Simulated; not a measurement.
Species: Ds. Configuration: [Hg] 5f14 6p5.75 6d9 7s1.25 (fractional occupations, a model configuration).

All-electron calculation, Dirac Kohn-Sham, BLYP, spin-unpolarised, spherical densities, point nucleus; open shells fill j = l - 1/2 first. Program: a radial shooting solver on a logarithmic mesh with Libxc functionals.

Energy parts (Ry):
| part | energy |
|---|---|
| total | -90392.3176 |
| kinetic | 129178.8074 |
| electron-nucleus | -250601.2267 |
| Hartree | 32394.0093 |
| exchange-correlation | -1363.9076 |

Orbitals (lengths in bohr, moments of r in powers of bohr; <r^-3> diverges for s and p1/2):
orbital  occ.  eigenvalue (Ry)  <r^-3>      <r>
1s1/2       2        -13487.20       -  0.01008
2s1/2       2        -2716.161       -  0.04144
2p1/2       2        -2628.885       -  0.03247
2p3/2       4        -1905.996   69070  0.04556
3s1/2       2        -722.9243       -   0.1098
3p1/2       2        -684.3346       -   0.1020
3p3/2       4        -510.1928   18600   0.1253
3d3/2       4        -455.6864    3367   0.1069
3d5/2       6        -425.4277    2276   0.1133
4s1/2       2        -203.7872       -   0.2359
4p1/2       2        -185.7669       -   0.2322
4p3/2       4        -136.5358    5403   0.2751
4d3/2       4        -110.1915   953.2   0.2667
4d5/2       6        -102.1375   621.6   0.2782
4f5/2       6        -67.51673   168.0   0.2577
4f7/2       8        -65.16628   152.7   0.2631
5s1/2       2        -51.48601       -   0.4689
5p1/2       2        -43.68453       -   0.4786
5p3/2       4        -29.81293    1514   0.5641
5d3/2       4        -18.93357   239.1   0.5997
5d5/2       6        -16.96263   152.5   0.6259
6s1/2       2         -8.73961       -   0.9735
6p1/2       2         -6.06416       -    1.050
5f5/2       6         -4.28276   29.22   0.7449
5f7/2       8         -3.88908   26.00   0.7636
6p3/2    3.75         -3.35407   272.7    1.297
7s1/2    1.25         -0.60282       -    2.637
6d3/2       4         -0.54786   23.36    1.829
6d5/2       5         -0.36804   13.12    2.020
7p1/2       0         -0.17347       -    3.664

The highest occupied level is 6d5/2 at -5.007 eV. The density falls to 0.001 e/bohr^3 at r = 4.47 bohr. Summed over all electrons, <r^2> = 80.73 bohr^2, which gives a Langevin (diamagnetic) susceptibility term of -63.9 x 10^-6 cm^3/mol.

Cost: the run behind this took 0.24 s of wall time on one thread of Arm Neoverse V2. The host was shared with other jobs, which can slow a run.
